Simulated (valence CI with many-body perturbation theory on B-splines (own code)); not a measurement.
The numbers below are computed, except where a source is named.
## Sensitivity of CI+MBPT for Mt⁷⁶⁺

Method: configuration interaction combined with many-body perturbation theory (CI+MBPT): five valence electrons over a frozen Dirac-Fock core [Ar] 3d10, a basis of 6 s, 6 p, 5 d, 3 f, 1 g functions for each j, with the one-electron correlation potential Σ1, the two-electron term Σ2, the three-electron term Σ3, Breit, model QED; selected CI, second order for the rest, scaled by the run's own slope (own B-spline code, finite nucleus).

The last digits are not significant, and no measured levels were compared; by estimate large intervals hold to a few tenths of a per cent, small ones and those within an open d or f shell to about a per cent. Among the levels kept, up to 470 cm⁻¹ of a level comes from second order outside the variational space, and about a tenth of that is noise between levels of different J, which matters for small intervals.

The reference run has the lowest level (4s^2 4p1/2^2 4p3/2) J=3/2 and an ionisation energy of 6128.59 eV. Its largest variational space holds 10000 state functions.

Levels are named by their leading jj configuration (3d3/2^4 stands for four electrons in 3d with j = 3/2), which in mixed levels can hold well under half, so a name can repeat and another be missing. Letters in brackets count levels of one name in rising energy.

Changed runs:
A. scale of Σ1 1 → 0.9
B. cutoff of virtual states (hartree) 23762 → 364000
C. Breit term on → off; QED terms on → off; factor on the speed of light 1 → 100
D. cutoff of virtual states (hartree) 23762 → 1093.5 (bad on purpose)

Excitation energies of the reference run in cm⁻¹, and shifts in cm⁻¹:

| Level | Reference | A | B | D |
| --- | --- | --- | --- | --- |
| (4s^2 4p1/2^2 4d3/2) J=3/2 | 2312000 | +381 | +17 | -256 |
| (4s^2 4p1/2^2 4d5/2) J=5/2 | 3619530 | +150 | +18 | -541 |
| (4s^2 4p1/2^2 4f5/2) J=5/2 | 6087230 | +238 | +20 | -1376 |
| (4s^2 4p1/2 4p3/2^2) J=3/2 | 6424980 | -664 | +70 | -899 |
| (4s^2 4p1/2 4p3/2^2) J=5/2 | 6498070 | -654 | +70 | -907 |
| (4s^2 4p1/2^2 4f7/2) J=7/2 | 6509430 | +71 | +19 | -1455 |
| (4s^2 4p1/2 4p3/2^2) J=1/2 | 6591420 | -665 | +70 | -905 |
| (4s 4p1/2^2 4p3/2^2) J=5/2 | 8073610 | -431 | +53 | -359 |
| (4s 4p1/2^2 4p3/2^2) J=1/2 | 8287130 | -427 | +54 | -379 |
| (4s 4p1/2^2 4p3/2^2) J=3/2 | 8299370 | -420 | +55 | -409 |
| (4s^2 4p1/2 4p3/2 4d3/2) J=5/2 [a] | 8716940 | -283 | +87 | -1146 |
| (4s^2 4p1/2 4p3/2 4d3/2) J=3/2 [a] | 8732130 | -285 | +87 | -1133 |
| Ionisation energy (eV) | 6128.59 | -0.18 | +0.0019 | -0.23 |

Run C ends with another lowest level, (4s^2 4p1/2 4p3/2^2) J=3/2, and an ionisation energy of 5947.11 eV.

Run times: 5 timed runs behind this needed 27 to 34 s of wall time each (median 31 s), on one thread of Arm Neoverse V2. The hosts were shared, so the times are rough.
